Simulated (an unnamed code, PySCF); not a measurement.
HF (SMILES F) and CHF3 (SMILES FC(F)F) are pulled apart as rigid monomers along the line of their centres of mass, from the B3LYP-D3(BJ)/def2-TZVP minimum. Starting geometry (charge 0, multiplicity 1):
```xyz
7

F      0.2502     0.2326    -0.1442
H     -0.0247     0.9142     0.4229
F     -0.1762     1.1191     2.4388
C      0.2081    -0.0561     3.0036
F     -0.8318    -0.5392     3.6869
F      1.2019     0.2067     3.8550
H      0.5263    -0.7493     2.2263
```

Interaction energies with rigid monomers; basis-set methods are counterpoise corrected unless marked otherwise.

Rows in 3-21G carry no dispersion term and start afresh at each structure.

The values were computed with the unnamed code (Gaussian orbitals); PySCF for 3-21G rows, the dispersion terms. Values without a source in brackets are computed.

| H2···F3 (Å) | HF/3-21G (no counterpoise) (kcal/mol) | r2SCAN/def2-TZVPPD (kcal/mol) | B3LYP/3-21G (no counterpoise) (kcal/mol) | B3LYP-D3(BJ)/def2-TZVPPD (kcal/mol) | PBE0-D3(BJ)/def2-TZVPPD (kcal/mol) |
|---|---|---|---|---|---|
| 1.83 | -8.34 | -2.75 | -11.59 | -2.41 | -2.45 |
| 2.03 | -7.35 | -3.22 | ___ | -3.04 | -3.03 |
| 2.33 | -4.98 | -2.67 | -6.19 | -2.63 | -2.66 |
| 2.84 | -1.99 | -1.46 | -2.08 | -1.51 | -1.60 |
| 3.65 | -0.55 | -0.53 | -0.41 | ___ | -0.64 |

Complete the blanks.


- 2.03, B3LYP/3-21G (no counterpoise) (kcal/mol): -9.70
- 3.65, B3LYP-D3(BJ)/def2-TZVPPD (kcal/mol): -0.58

The unnamed code is a quantum-chemistry and plane-wave program.
